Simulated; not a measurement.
A set of 12 reactions (atomization), with CCSD(T)/CBS values in kJ/mol:

```json
{"reaction": "`C[O][Al]([OH])[Br]` → Al• + Br• + C• + 4 H• + 2 O•", "ΔE": "3433.1"}
{"reaction": "`CO[SiH](F)O[SiH2]F` → C• + 2 F• + 6 H• + 2 O• + 2 Si•", "ΔE": "5262.0"}
{"reaction": "`S[CH2][ZnH]` → C• + 4 H• + S• + Zn (atom)", "ΔE": "1932.8"}
{"reaction": "`N[Si](F)(F)Cl` → Cl• + 2 F• + 2 H• + N• + Si•", "ΔE": "2793.3"}
{"reaction": "`O[SiH]F`• → F• + 2 H• + O• + Si•", "ΔE": "1789.8"}
{"reaction": "`C=C1CCCC1=C` → 7 C• + 10 H•", "ΔE": "7386.5"}
{"reaction": "`F[CH]([GeH3])CCl` → 2 C• + Cl• + F• + Ge• + 6 H•", "ΔE": "3662.6"}
{"reaction": "`CCCCCCCCO` → 8 C• + 18 H• + O•", "ΔE": "10769.8"}
{"reaction": "`FCc1ccccc1` → 7 C• + F• + 7 H•", "ΔE": "6970.5"}
{"reaction": "`C[SiH2][Al]([AlH2])[AlH2]` → 3 Al• + C• + 9 H• + Si•", "ΔE": "3924.0"}
{"reaction": "`C=C1N=C1Cl` → 3 C• + Cl• + 2 H• + N•", "ΔE": "2880.1"}
{"reaction": "`[CH3][GeH]1[CH]=[C]1O` → 3 C• + Ge• + 6 H• + O•", "ΔE": "4126.3"}
```

Calculated with an electronic-structure code (gas phase, PBE0-D4/def2-TZVP geometries, no zero-point term in ΔE). CBS: MP2 limit from def2 TZ/QZ plus the TZ coupled-cluster correction, frozen cores. Small cases extrapolate CCSD(T) itself. Functionals use def2-TZVPP. B3LYP here is the variant with VWN-RPA as its local correlation; programs differ in this. No spin–orbit coupling; open shells (•) take unrestricted orbitals. Spin–orbit coupling would lower the free atoms: a little for Al, C, Cl, F, O, S, Si; clearly for Br, Ge. Bonds to Br, Ge, Zn are less sure, by a few kJ/mol each and by 10 to 20 or more in all where they break to atoms, as the def2 sets lack core-valence functions. Scalar relativity is left out up to krypton. One conformer a species, not always the lowest.

Question: Give the mean, mean absolute and largest difference (level minus CCSD(T)/CBS, kJ/mol) for: PBE-D4, PBE0-D4, ωB97X-V, PBE, r2SCAN, PBE0, B3LYP, HF/def2-TZVPP, SCS-MP2/def2-TZVPP, HF/def2-QZVPP, SCS-MP2/def2-QZVPP, HF/CBS(def2), MP2/CBS(def2), CCSD/CBS(def2). (Best estimate.)

Answer: the program gave:
```
             level     mean  mean absolute  largest
            PBE-D4     92.1           99.0    277.9
           PBE0-D4     12.0           58.8    134.0
           ωB97X-V      6.4           16.2     31.4
               PBE     66.6           83.4    240.2
            r2SCAN      8.4           20.5     63.3
              PBE0     -9.7           55.3   -124.6
             B3LYP    -55.5           56.2   -103.4
     HF/def2-TZVPP  -1225.9         1225.9  -2685.0
SCS-MP2/def2-TZVPP    -63.5           63.5   -152.2
     HF/def2-QZVPP  -1219.1         1219.1  -2677.0
SCS-MP2/def2-QZVPP     13.1           20.1     41.7
      HF/CBS(def2)  -1218.1         1218.1  -2675.5
     MP2/CBS(def2)     88.5           94.7    199.6
    CCSD/CBS(def2)    -71.2           71.2   -128.2
```

The largest T1 diagnostic in the set is 0.018, for Al• (customary mark 0.045).

CCSD(T)/CBS is a level of theory with its own doubt, and the functionals carry their triple-zeta basis error, so these figures describe this set and don't rank the functionals.

Wall-clock times of runs on species here (5 to 27 atoms): PBE-D4/def2-TZVPP single point (12 runs), 1.9 to 7.5 s each on 2 to 4 threads, plus one NVIDIA H100 GPU for 3 of the runs; PBE0-D4/def2-TZVPP single point (12 runs), 1.8 to 12 s each on 2 to 4 threads, plus one NVIDIA H100 GPU for 3 of the runs; MP2/def2-QZVPP single point (10 runs), 4.8 s to 2.1 min each on 2 to 4 threads, plus one NVIDIA H100 GPU for 4 of the runs; PBE0-D4/def2-TZVP relaxation (12 runs), 11 s to 2.6 min each on 2 to 4 threads, plus one NVIDIA H100 GPU for 4 of the runs; CCSD(T)/def2-QZVPP single point, 40 s on one NVIDIA H100 GPU, with 2 threads; PBE0-D4/def2-TZVP vibrational analysis (6 runs), 32 s to 10 min each on 2 to 4 threads. They ran on various AMD EPYC, Arm Neoverse and Intel Xeon processors (where recorded). Some hosts and some GPUs were shared, and the program was a development build.
